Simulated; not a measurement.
Results of a calculation; reference values are marked as such.
Th61+, configuration [Ar] 3d10 4s1. Level of theory: scalar-relativistic Kohn-Sham, SCAN, spin-polarised, spherical densities, finite nucleus; open shells are filled with parallel spins first (spin-orbit coupling, left out, can overturn this in heavy ions); meta-GGA in the generalised Kohn-Sham scheme; Fermi nuclear charge, rms radius 5.7848 fm (a radial shooting solver on a logarithmic mesh with Libxc functionals).

Normalised radial functions P(r) = r R(r), r in bohr:

r            3s up
0.0007903   0.4627
0.0009966   0.5393
0.001267    0.6275
0.001598    0.7202
0.002031    0.8211
0.002562    0.9188
0.00323     1.0089
0.004107    1.0822
0.005179    1.1173
0.006584    1.0937
0.008303    0.9870
0.01047     0.7711
0.01331     0.4118
0.01679    -0.0681
0.02134    -0.6624
0.02691    -1.2360
0.03394    -1.6495
0.04315    -1.6944
0.05441    -1.1922
0.06917    -0.0872
0.08724     1.2883
0.11        2.4703
0.1399      2.9466
0.1764      2.5271
0.2242      1.5585
0.2828      0.6896
0.3566      0.2031
0.4533      0.0343
0.5717      0.0033
0.7268      0.0001
0.9166      0.0000

3s up: eigenvalue -8632.1 eV, 2 radial nodes at r = 0.0163, 0.0703 bohr, <r> = 0.150 bohr, 90 % of the charge inside 0.219 bohr.

Empty levels of this run are not shown, since the potential may be unsettled where no density lies.

Time and hardware: the calculation behind this took 0.44 s on one thread (processor not recorded).
